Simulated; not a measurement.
Results of a calculation; reference values are marked as such.
Task: Ionisation of neutral fermium, [Rn] 5f12 7s2, to Fm+, [Rn] 5f12 7s1, under several functionals. Scalar-relativistic Kohn-Sham, spin-polarised, spherical densities, finite nucleus; open shells are filled with parallel spins first (spin-orbit coupling, left out, can overturn this in heavy ions); a radial shooting solver on a logarithmic mesh with Libxc functionals. Known Delta-SCF values: Wu-Cohen GGA 6.386 eV; B86b exchange with PBE correlation 6.488 eV; SOGGA 6.327 eV. What does BLYP give, and what is its highest occupied eigenvalue?

Result: 6.549 eV by Delta-SCF; the 7s eigenvalue is -3.927 eV. NIST: 6.5 eV (semi-empirical).

Run times: 24 timed runs behind this needed 0.4 to 0.62 s of wall time each (median 0.47 s), on one thread (processor not recorded).
